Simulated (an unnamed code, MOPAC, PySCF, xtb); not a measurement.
Complex: dimethyl selenide (SMILES C[Se]C) (first 9 atoms) with NH3 (SMILES N); geometry from B3LYP-D3(BJ)/def2-TZVP.
(charge 0, multiplicity 1):
```xyz
13

C     -0.7987     0.0632    -1.8323
Se    -0.6052     0.3573     0.0973
C      1.3183     0.7299     0.1027
H     -0.1782    -0.7731    -2.1477
H     -1.8452    -0.1698    -2.0179
H     -0.5251     0.9642    -2.3773
H      1.8596    -0.1130    -0.3225
H      1.5866     0.8564     1.1492
H      1.5251     1.6379    -0.4597
N      0.4057     0.1557     3.4034
H      0.8011    -0.2147     4.2600
H     -0.3400     0.7918     3.6624
H     -0.0232    -0.6159     2.9034
```

```
level                                                     interaction energy (kJ/mol)  minus MP2/CBS(aug-cc-pVDZ, aug-cc-pVTZ) + ΔCCSD(T)/aug-cc-pVDZ  cost
--------------------------------------------------------  ---------------------------  --------------------------------------------------------------  ----
PM3                                                                              -8.7                                                             3.2     -
GFN1-xTB                                                                         -7.1                                                             4.8     -
HF/STO-3G (no counterpoise)                                                      -4.9                                                             7.0     -
HF/3-21G (no counterpoise)                                                      -17.3                                                            -5.4     -
HF/6-31G* (no counterpoise)                                                      -7.6                                                             4.3     -
HF/aug-cc-pVDZ                                                                   -2.4                                                             9.6     -
PBE-D3(BJ)/def2-TZVPPD                                                          -12.9                                                            -0.9    ×1
BP86/6-31G* (no counterpoise)                                                   -10.8                                                             1.1     -
revPBE/def2-TZVPPD                                                               -1.5                                                            10.4    ×1
r2SCAN-D4/def2-TZVPPD                                                           -11.7                                                             0.2    ×2
B97M-V/def2-TZVPPD                                                              -12.1                                                            -0.1    ×3
B3LYP/3-21G (no counterpoise)                                                   -24.6                                                           -12.7     -
M06-2X/def2-TZVPPD                                                              -12.2                                                            -0.3     -
CAM-B3LYP/def2-TZVPPD                                                            -7.6                                                             4.4    ×2
CAM-B3LYP-D4/def2-TZVPPD                                                        -12.1                                                            -0.2    ×2
wB97X-V/def2-TZVPPD                                                             -11.7                                                             0.2    ×3
wB97M-V/def2-TZVPPD                                                             -11.8                                                             0.2    ×4
MP2/6-31G*                                                                       -8.4                                                             3.5     -
MP2/aug-cc-pVTZ                                                                 -11.8                                                             0.1    ×2
MP2/CBS(aug-cc-pVDZ, aug-cc-pVTZ) + ΔCCSD(T)/aug-cc-pVDZ                        -11.9                                                             0.0   ×30
```

 The comparison column counts from a level with limits of its own.

The rows run from -24.6 (B3LYP/3-21G (no counterpoise)) to -1.5 kJ/mol (revPBE/def2-TZVPPD). The dispersion term adds -4.6 in CAM-B3LYP-D4. The 6 functionals in def2-TZVPPD without D3 or D4 span 10.7, from M06-2X to revPBE.

Counterpoise-corrected where a basis set is named; no monomer relaxation. Rows marked so take none.

Cores are frozen in the correlated methods. Filled d and f shells under p-block atoms count as core. CBS(a, b) extrapolates the correlation energy as X⁻³ and adds the Hartree–Fock energy of set b. Rows in 3-21G, 6-31G*, STO-3G carry no dispersion term and start afresh at each structure (6-31G* with six Cartesian d functions); the Pople sets are all-electron and without relativity. MP2/6-31G* freezes PySCF's default core, which leaves 3d correlated. The state reached by PM3 isn't checked.

Run with the unnamed code (Gaussian basis) for Hartree–Fock, density functionals and correlated methods; MOPAC for PM3 (differences of heats of formation); PySCF for 3-21G rows, 6-31G* rows, M06-2X, STO-3G rows, the dispersion terms; xtb for the GFN methods. Each number belongs to the level named beside it.

Costs are rough ratios of core time to PBE/def2-TZVPPD (about 12 s over the structures, on one shared machine); a dash marks a level with no comparable run of its own.

The unnamed code is an electronic-structure program.
